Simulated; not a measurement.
`C=N[SiH2]C` + `C#CC` → `CC#C[SiH2]C` + `C=N`  (formal exchange of groups at the Si–N bond)

Gas-phase electronic energies from the program, PBE0-D4/def2-TZVP geometries. CCSD(T)/CBS is the MP2 limit (def2-TZVPP, def2-QZVPP) plus CCSD(T) − MP2 in def2-TZVPP, frozen cores. This one scheme is used for every species. Functionals use def2-TZVPP. B3LYP here is the variant with VWN-RPA as its local correlation; programs differ in this. One conformer a species, not always the lowest.

**Question.** Is it downhill or uphill in electronic energy at CCSD(T)/CBS, and by how much? (Best estimate.)

**Answer.** Computed: Downhill: ΔE = -3.9 kJ/mol.

**Question.** What do these levels give: r2SCAN-D4, B3LYP-D4, ωB97M-V, B3LYP, CCSD/def2-TZVPP, SCS-MP2/def2-QZVPP? (Estimate.)

**Answer.** The calculation gave: r2SCAN-D4 -5.3, B3LYP-D4 -1.8, ωB97M-V -1.5, B3LYP -2.8, CCSD/def2-TZVPP -4.6, SCS-MP2/def2-QZVPP -3.5 kJ/mol.

Largest T1 diagnostic among the species: 0.012.

In def2-TZVPP, CCSD(T) changes the Hartree–Fock value by −6.4 kJ/mol (the triples alone add −1.1 kJ/mol) and MP2 changes it by −5.3 kJ/mol.

Wall times of runs on species here (5 to 13 atoms): PBE0-D4/def2-TZVPP single point (4 runs), 0.75 to 2.5 s each; CCSD(T)/def2-TZVPP single point (4 runs), 2.5 s to 2.3 min each. They ran on 2 to 4 threads of Arm Neoverse V1 or Arm Neoverse V2 (where recorded). Some hosts were shared with other jobs. The program was a development build.
